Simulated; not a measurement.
Initial-state core-level shifts of the astatine ion At3+ when its valence configuration changes from [Hg] 6p2. Method: scalar-relativistic Kohn-Sham, PBE, spin-polarised, spherical densities, point nucleus; open shells are filled with parallel spins first (spin-orbit coupling, left out, can overturn this in heavy ions); computed with a radial shooting solver on a logarithmic mesh with Libxc functionals. Shifts are changes of the shell-averaged eigenvalues in eV (positive: less bound).

[
 {"valence": "[Xe] 4f14 5d10 6s1.5 6p2.5", "1s": "-0.822", "2s": "-0.808", "3p": "-0.818", "5p": "-0.793"},
 {"valence": "[Xe] 4f14 5d8 6s2 6p4", "1s": "-14.867", "2s": "-15.425", "3p": "-15.037", "5p": "-12.203"},
 {"valence": "[Xe] 4f14 5d10 6s1 6p3", "1s": "-1.605", "2s": "-1.578", "3p": "-1.601", "5p": "-1.550"},
 {"valence": "[Xe] 4f14 5d10 6p4", "1s": "-3.595", "2s": "-3.534", "3p": "-3.566", "5p": "-3.428"},
 {"valence": "[Xe] 4f14 5d9 6s1 6p4", "1s": "-9.090", "2s": "-9.333", "3p": "-9.169", "5p": "-7.747"},
 {"valence": "[Xe] 4f13 5d10 6s2 6p3", "1s": "-23.736", "2s": "-25.494", "3p": "-27.749", "5p": "-10.059"},
 {"valence": "[Xe] 4f14 5d9 6s2 6p3", "1s": "-7.313", "2s": "-7.581", "3p": "-7.402", "5p": "-6.067"},
 {"valence": "[Xe] 4f13.5 5d10 6s2 6p2.5", "1s": "-11.782", "2s": "-12.649", "3p": "-13.771", "5p": "-5.023"},
 {"valence": "[Xe] 4f13 5d10 6s1 6p4", "1s": "-25.514", "2s": "-27.245", "3p": "-29.517", "5p": "-11.747"}
]

Run times: 10 timed runs behind this needed 0.42 to 0.44 s of wall time each (median 0.43 s), on one thread (processor not recorded).
